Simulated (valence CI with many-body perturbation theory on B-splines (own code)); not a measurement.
## E1 transitions of Ac LXXXIV

Method: configuration interaction combined with many-body perturbation theory (CI+MBPT): four valence electrons over a frozen Dirac-Fock core [He], a basis of 11 s, 11 p, 9 d, 7 f, 5 g, 2 h, 1 i functions for each j, with the one-electron correlation potential Σ1 (screened to all orders), the two-electron term Σ2, the three-electron term Σ3, Breit, model QED; selected single and double excitations, second order for the rest (own B-spline code, finite nucleus).

The last digits are not significant, and no measured levels were compared; by estimate large intervals hold to a few tenths of a per cent, small ones and those within an open d or f shell to about a per cent. Among the levels kept, up to 290 cm⁻¹ of a level comes from second order outside the variational space, and about a tenth of that is noise between levels of different J, which matters for small intervals.

Lines 101 to 150 of 249 in falling wavelength, among levels below 1574.3 Ry, chosen from the strongest by gf and those to the six lowest levels. Wavelengths and rates use the calculated energies. Electric multipoles are in the length gauge, E1 and E2 with the static RPA response of the core. Weak lines are less certain than strong ones. Lines between different terms over intervals too small for the method are left out, as are lines whose strength nearly cancels. The highest levels of a list are the least certain.

Levels are named by their leading jj configuration (3d3/2^4 stands for four electrons in 3d with j = 3/2), which in mixed levels can hold well under half, so a name can repeat and another be missing. Letters in brackets count levels of one name in rising energy.

| λ vac (Å) | Upper | Lower | A (s⁻¹) | S (a.u.) with core polarisation | S without |
| --- | --- | --- | --- | --- | --- |
| 3.162 | (2s 2p1/2 2p3/2^2) J=1 [a] | (2s^2 2p1/2 2p3/2) J=2 | 1.34e+13 | 6.28e-04 | 6.28e-04 |
| 3.157 | (2s 2p1/2 2p3/2^2) J=2 [b] | (2s^2 2p1/2 2p3/2) J=2 | 1.17e+14 | 9.06e-03 | 9.07e-03 |
| 3.152 | (2s 2p1/2 2p3/2^2) J=1 [b] | (2s^2 2p1/2 2p3/2) J=2 | 6.58e+13 | 3.05e-03 | 3.05e-03 |
| 3.148 | (2s 2p1/2 2p3/2^2) J=1 [a] | (2s^2 2p1/2 2p3/2) J=1 | 1.15e+14 | 5.29e-03 | 5.30e-03 |
| 3.147 | (2p1/2^2 2p3/2^2) J=0 | (2s 2p1/2^2 2p3/2) J=1 | 1.30e+14 | 2.00e-03 | 2.01e-03 |
| 3.143 | (2s 2p1/2 2p3/2^2) J=2 [b] | (2s^2 2p1/2 2p3/2) J=1 | 9.33e+12 | 7.15e-04 | 7.16e-04 |
| 3.138 | (2s 2p1/2 2p3/2^2) J=1 [b] | (2s^2 2p1/2 2p3/2) J=1 | 3.31e+12 | 1.51e-04 | 1.52e-04 |
| 3.129 | (2s 2p3/2^3) J=1 | (2s^2 2p3/2^2) J=2 | 1.11e+14 | 5.04e-03 | 5.05e-03 |
| 3.124 | (2p1/2^2 2p3/2^2) J=2 | (2s 2p1/2^2 2p3/2) J=2 | 6.35e+13 | 4.78e-03 | 4.78e-03 |
| 3.100 | (2p1/2 2p3/2^3) J=2 | (2s 2p1/2 2p3/2^2) J=3 | 3.19e+13 | 2.34e-03 | 2.34e-03 |
| 3.077 | (2p1/2 2p3/2^3) J=1 | (2s 2p1/2 2p3/2^2) J=2 [a] | 3.92e+13 | 1.69e-03 | 1.69e-03 |
| 0.9870 | (2s^2 2p1/2 3p1/2) J=0 | (2s 2p1/2^2 2p3/2) J=1 | 7.84e+12 | 3.72e-06 | 3.72e-06 |
| 0.9716 | (2s 2p1/2^2 3s) J=1 | (2s 2p1/2^2 2p3/2) J=1 | 9.69e+13 | 1.32e-04 | 1.31e-04 |
| 0.9705 | (2s 2p1/2 2p3/2 3s) J=2 [b] | (2s 2p1/2 2p3/2^2) J=1 [b] | 2.09e+14 | 4.71e-04 | 4.71e-04 |
| 0.9676 | (2s 2p1/2^2 3s) J=0 | (2s 2p1/2^2 2p3/2) J=1 | 5.80e+14 | 2.59e-04 | 2.59e-04 |
| 0.9670 | (2p1/2^2 2p3/2 3s) J=2 | (2p1/2^2 2p3/2^2) J=2 | 3.07e+14 | 6.86e-04 | 6.85e-04 |
| 0.9661 | (2p1/2^2 2p3/2 3s) J=1 | (2p1/2^2 2p3/2^2) J=2 | 5.08e+14 | 6.77e-04 | 6.77e-04 |
| 0.9644 | (2s 2p1/2 2p3/2 3s) J=1 [b] | (2s 2p1/2 2p3/2^2) J=2 [b] | 4.35e+14 | 5.78e-04 | 5.78e-04 |
| 0.9635 | (2s 2p1/2 2p3/2 3s) J=2 [c] | (2s 2p1/2 2p3/2^2) J=2 [b] | 2.32e+14 | 5.12e-04 | 5.11e-04 |
| 0.9632 | (2s 2p1/2 2p3/2 3s) J=3 | (2s 2p1/2 2p3/2^2) J=3 | 2.76e+14 | 8.53e-04 | 8.52e-04 |
| 0.9630 | (2s 2p1/2^2 3s) J=1 | (2s 2p1/2^2 2p3/2) J=2 | 5.16e+14 | 6.82e-04 | 6.81e-04 |
| 0.9629 | (2s 2p1/2 2p3/2 3s) J=2 [a] | (2s 2p1/2 2p3/2^2) J=2 [a] | 2.75e+14 | 6.05e-04 | 6.04e-04 |
| 0.9618 | (2s^2 2p1/2 3s) J=1 | (2s^2 2p1/2 2p3/2) J=2 | 5.07e+14 | 6.69e-04 | 6.68e-04 |
| 0.9608 | (2s^2 2p1/2 3s) J=0 | (2s^2 2p1/2 2p3/2) J=1 | 6.13e+14 | 2.69e-04 | 2.68e-04 |
| 0.9606 | (2s 2p1/2 2p3/2 3s) J=2 [b] | (2s 2p1/2 2p3/2^2) J=3 | 4.24e+14 | 9.27e-04 | 9.26e-04 |
| 0.9606 | (2s^2 2p1/2 3s) J=1 | (2s^2 2p1/2 2p3/2) J=1 | 1.00e+14 | 1.32e-04 | 1.32e-04 |
| 0.9601 | (2s 2p1/2 2p3/2 3s) J=1 [a] | (2s 2p1/2 2p3/2^2) J=2 [a] | 4.63e+14 | 6.07e-04 | 6.07e-04 |
| 0.9595 | (2s^2 2p3/2 3s) J=2 | (2s^2 2p3/2^2) J=2 | 3.11e+14 | 6.79e-04 | 6.78e-04 |
| 0.9587 | (2s^2 2p3/2 3s) J=1 | (2s^2 2p3/2^2) J=2 | 5.15e+14 | 6.72e-04 | 6.71e-04 |
| 0.9235 | (2s 2p1/2 2p3/2 3p1/2) J=2 [b] | (2s^2 2p3/2^2) J=2 | 1.04e+12 | 2.02e-06 | 2.02e-06 |
| 0.8858 | (2s 2p1/2^2 3d3/2) J=1 | (2s 2p1/2^2 2p3/2) J=1 | 4.37e+14 | 4.50e-04 | 4.50e-04 |
| 0.8855 | (2s 2p1/2^2 3d3/2) J=2 | (2s 2p1/2^2 2p3/2) J=1 | 3.02e+13 | 5.17e-05 | 5.17e-05 |
| 0.8806 | (2s 2p1/2 2p3/2 3d3/2) J=2 [c] | (2s 2p1/2 2p3/2^2) J=2 [b] | 2.58e+14 | 4.35e-04 | 4.35e-04 |
| 0.8787 | (2s 2p1/2^2 3d3/2) J=1 | (2s 2p1/2^2 2p3/2) J=2 | 9.45e+13 | 9.50e-05 | 9.50e-05 |
| 0.8784 | (2s 2p1/2 2p3/2 3d3/2) J=2 [a] | (2s 2p1/2 2p3/2^2) J=2 [a] | 3.11e+14 | 5.21e-04 | 5.21e-04 |
| 0.8783 | (2s 2p1/2^2 3d3/2) J=2 | (2s 2p1/2^2 2p3/2) J=2 | 5.53e+14 | 9.24e-04 | 9.25e-04 |
| 0.8782 | (2s^2 2p1/2 3d3/2) J=2 | (2s^2 2p1/2 2p3/2) J=2 | 5.11e+14 | 8.54e-04 | 8.55e-04 |
| 0.8781 | (2s 2p1/2 2p3/2 3d3/2) J=1 [a] | (2s 2p1/2 2p3/2^2) J=2 [a] | 4.28e+14 | 4.29e-04 | 4.29e-04 |
| 0.8773 | (2s 2p1/2 2p3/2 3d3/2) J=2 [b] | (2s 2p1/2 2p3/2^2) J=3 | 4.32e+14 | 7.20e-04 | 7.20e-04 |
| 0.8771 | (2s^2 2p1/2 3d3/2) J=2 | (2s^2 2p1/2 2p3/2) J=1 | 5.70e+13 | 9.49e-05 | 9.49e-05 |
| 0.8764 | (2s^2 2p1/2 3d3/2) J=1 | (2s^2 2p1/2 2p3/2) J=2 | 9.08e+13 | 9.05e-05 | 9.05e-05 |
| 0.8753 | (2s^2 2p1/2 3d3/2) J=1 | (2s^2 2p1/2 2p3/2) J=1 | 4.80e+14 | 4.76e-04 | 4.77e-04 |
| 0.8752 | (2s^2 2p3/2 3d3/2) J=2 | (2s^2 2p3/2^2) J=2 | 3.64e+14 | 6.03e-04 | 6.03e-04 |
| 0.8747 | (2s^2 2p3/2 3d3/2) J=3 | (2s^2 2p3/2^2) J=2 | 1.22e+14 | 2.82e-04 | 2.82e-04 |
| 0.8743 | (2s^2 2p3/2 3d3/2) J=1 | (2s^2 2p3/2^2) J=2 | 6.13e+14 | 6.07e-04 | 6.07e-04 |
| 0.8688 | (2s 2p1/2^2 3d5/2) J=2 | (2s 2p1/2^2 2p3/2) J=1 | 2.93e+15 | 4.75e-03 | 4.75e-03 |
| 0.8651 | (2s 2p1/2 2p3/2 3p3/2) J=3 [a] | (2s^2 2p3/2^2) J=2 | 7.01e+12 | 1.57e-05 | 1.57e-05 |
| 0.8631 | (2s 2p1/2 2p3/2 3p3/2) J=2 [a] | (2s^2 2p3/2^2) J=2 | 3.96e+13 | 6.29e-05 | 6.29e-05 |
| 0.8631 | (2s 2p1/2^2 3d5/2) J=3 | (2s 2p1/2^2 2p3/2) J=2 | 3.28e+15 | 7.29e-03 | 7.30e-03 |
| 0.8630 | (2s^2 2p3/2 3d5/2) J=1 | (2s^2 2p3/2^2) J=0 | 3.25e+15 | 3.09e-03 | 3.09e-03 |

The calculation behind this took 3.2 min of wall time on one thread of Arm Neoverse V2. The host was shared with other jobs, which can slow a run.
